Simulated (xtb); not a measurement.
xtb input (GFN2-xTB):

```bash
xtb mol.xyz --gfn 2 --ohess tight --chrg -1 --uhf 1
```
mol.xyz:
```
3

Be     0.00535117     0.02545414    -0.01567536
F      1.25439342    -0.11057523    -0.57551673
F     -1.26846644     0.07848872     0.57101042
```

Output:

```
-----------------------------------------------------------
     |                   =====================                   |
     |                           x T B                           |
     |                   =====================                   |
     |                         S. Grimme                         |
     |          Mulliken Center for Theoretical Chemistry        |
     |                    University of Bonn                     |
      -----------------------------------------------------------

   xtb is free software: you can redistribute it and/or modify it under
   the terms of the GNU Lesser General Public License as published by
   the Free Software Foundation, either version 3 of the License, or
   (at your option) any later version.

   xtb is distributed in the hope that it will be useful,
   but WITHOUT ANY WARRANTY; without even the implied warranty of
   MERCHANTABILITY or FITNESS FOR A PARTICULAR PURPOSE.  See the
   GNU Lesser General Public License for more details.

   Cite this work as:
   * C. Bannwarth, E. Caldeweyher, S. Ehlert, A. Hansen, P. Pracht,
     J. Seibert, S. Spicher, S. Grimme, WIREs Comput. Mol. Sci., 2020, 11,
     e01493. DOI: 10.1002/wcms.1493

   for GFN2-xTB:
   * C. Bannwarth, S. Ehlert and S. Grimme., J. Chem. Theory Comput., 2019,
     15, 1652-1671. DOI: 10.1021/acs.jctc.8b01176
   for GFN1-xTB:
   * S. Grimme, C. Bannwarth, P. Shushkov, J. Chem. Theory Comput., 2017,
     13, 1989-2009. DOI: 10.1021/acs.jctc.7b00118
   for GFN0-xTB:
   * P. Pracht, E. Caldeweyher, S. Ehlert, S. Grimme, ChemRxiv, 2019, preprint.
     DOI: 10.26434/chemrxiv.8326202.v1
   for GFN-FF:
   * S. Spicher and S. Grimme, Angew. Chem. Int. Ed., 2020, 59, 15665-15673.
     DOI: 10.1002/anie.202004239

   for ALPB and GBSA implicit solvation:
   * S. Ehlert, M. Stahn, S. Spicher, S. Grimme, J. Chem. Theory Comput.,
     2021, 17, 4250-4261. DOI: 10.1021/acs.jctc.1c00471

   for ddCOSMO and CPCM-X implicit solvation:
   * M. Stahn, S. Ehlert, S. Grimme, J. Phys. Chem. A,
     2023, XX, XXXX-XXXX. DOI: 10.1021/acs.jpca.3c04382

   for DFT-D4:
   * E. Caldeweyher, C. Bannwarth and S. Grimme, J. Chem. Phys., 2017,
     147, 034112. DOI: 10.1063/1.4993215
   * E. Caldeweyher, S. Ehlert, A. Hansen, H. Neugebauer, S. Spicher,
     C. Bannwarth and S. Grimme, J. Chem. Phys., 2019, 150, 154122.
     DOI: 10.1063/1.5090222
   * E. Caldeweyher, J.-M. Mewes, S. Ehlert and S. Grimme, Phys. Chem. Chem. Phys.
     2020, 22, 8499-8512. DOI: 10.1039/D0CP00502A

   for sTDA-xTB:
   * S. Grimme and C. Bannwarth, J. Chem. Phys., 2016, 145, 054103.
     DOI: 10.1063/1.4959605

   in the mass-spec context:
   * V. Asgeirsson, C. Bauer and S. Grimme, Chem. Sci., 2017, 8, 4879.
[...]
     2   9 F    0.522 --     1 Be   0.513
     3   9 F    0.522 --     1 Be   0.513
 ---------------------------------------------------------------------------

Topologies differ in total number of bonds
Writing topology from bond orders to xtbtopo.mol

molecular dipole:
                 x           y           z       tot (Debye)
 q only:       -0.001       1.282      -0.219
   full:        0.004       0.397      -0.059       1.020
molecular quadrupole (traceless):
                xx          xy          yy          xz          yz          zz
Molecule has the following symmetry elements: (C2) 2*(sigma)
It seems to be the C2v point group
 q only:       -6.846       0.871       4.619       5.183      -0.449       2.226
  q+dip:       -5.994       0.929       2.676       5.380       0.140       3.317
   full:       -5.840       1.023       1.595       5.864       0.520       4.245

           -------------------------------------------------
          |                Geometry Summary                 |
           -------------------------------------------------

      molecular mass/u    :       47.0089894
   center of mass at/Å    :       -0.0022977      -0.1272438       0.0159527
  moments of inertia/u·Å² :        0.5864849E+01   0.6847364E+02   0.7433849E+02
rotational constants/cm⁻¹ :        0.2874350E+01   0.2461916E+00   0.2267686E+00

           -------------------------------------------------
          |               Frequency Printout                |
           -------------------------------------------------
 projected vibrational frequencies (cm⁻¹)
eigval :       -0.00    -0.00    -0.00    -0.00     0.00     0.00
eigval :      246.01   499.59   631.84
 reduced masses (amu)
   1: 18.04   2: 16.68   3: 18.14   4: 14.61   5: 14.41   6: 17.66   7: 18.07   8: 11.56
   9: 11.86
 IR intensities (km·mol⁻¹)
   1: 14.35   2: 10.08   3:  9.56   4: 11.45   5:  6.31   6: 11.69   7: 14.15   8:285.05
   9:119.42
 Raman intensities (Ä⁴*amu⁻¹)
   1:  0.00   2:  0.00   3:  0.00   4:  0.00   5:  0.00   6:  0.00   7:  0.00   8:  0.00
   9:  0.00
 output can be read by thermo (or use thermo option).
 writing <g98.out> molden fake output.
 recommended (thermochemical) frequency scaling factor: 1.0
           -------------------------------------------------
          |             Thermodynamic Functions             |
           -------------------------------------------------

c2v symmetry found (for desy threshold:  0.10E+00) used in thermo

          ...................................................
          :                      SETUP                      :
          :.................................................:
          :  # frequencies                           3      :
          :  # imaginary freq.                       0      :
          :  linear?                             false      :
          :  only rotor calc.                    false      :
          :  symmetry                              c2v      :
          :  rotational number                       2      :
          :  scaling factor                  1.0000000      :
          :  rotor cutoff                   50.0000000 cm⁻¹ :
          :  imag. cutoff                  -20.0000000 cm⁻¹ :
          :.................................................:

    mode    ω/cm⁻¹     T·S(HO)/kcal·mol⁻¹    T·S(FR)/kcal·mol⁻¹   T·S(vib)
   ------------------------------------------------------------------------
       1    246.01    -0.52445 ( 99.83%)    -0.58413 (  0.17%)    -0.52455
   ------------------------------------------------------------------------

   temp. (K)  partition function   enthalpy   heat capacity  entropy
                                   cal/mol     cal/K/mol   cal/K/mol   J/K/mol
 298.15  VIB   1.66                  539.531      3.984      2.817
         ROT  0.660E+04              888.752      2.981     20.458
         INT  0.110E+05             1428.283      6.965     23.275
         TR   0.312E+27             1481.254      4.968     37.451
         TOT                        2909.5369    11.9332    60.7260   254.0777

       T/K    H(0)-H(T)+PV         H(T)/Eh          T*S/Eh         G(T)/Eh
   ------------------------------------------------------------------------
    298.15    0.463664E-02    0.777468E-02    0.288529E-01   -0.210782E-01
   ------------------------------------------------------------------------

         :::::::::::::::::::::::::::::::::::::::::::::::::::::
         ::                  THERMODYNAMIC                  ::
         :::::::::::::::::::::::::::::::::::::::::::::::::::::
         :: total free energy         -10.390613748068 Eh   ::
         ::.................................................::
Note: The following floating-point exceptions are signalling: IEEE_UNDERFLOW_FLAG IEEE_DENORMAL
normal termination of xtb
         :: total energy              -10.369535537604 Eh   ::
         :: zero point energy           0.003138040096 Eh   ::
         :: G(RRHO) w/o ZPVE           -0.024216250561 Eh   ::
         :: G(RRHO) contrib.           -0.021078210465 Eh   ::
         :::::::::::::::::::::::::::::::::::::::::::::::::::::

optimized geometry written to: xtbopt.xyz

           -------------------------------------------------
          | TOTAL ENERGY              -10.369535537604 Eh   |
          | TOTAL ENTHALPY            -10.361760855251 Eh   |
          | TOTAL FREE ENERGY         -10.390613748068 Eh   |
          | GRADIENT NORM               0.000047606178 Eh/α |
          | HOMO-LUMO GAP               3.281691551831 eV   |
           -------------------------------------------------

------------------------------------------------------------------------
------------------------------------------------------------------------
 total:
 SCF:
 ANC optimizer:
 analytical hessian:
```
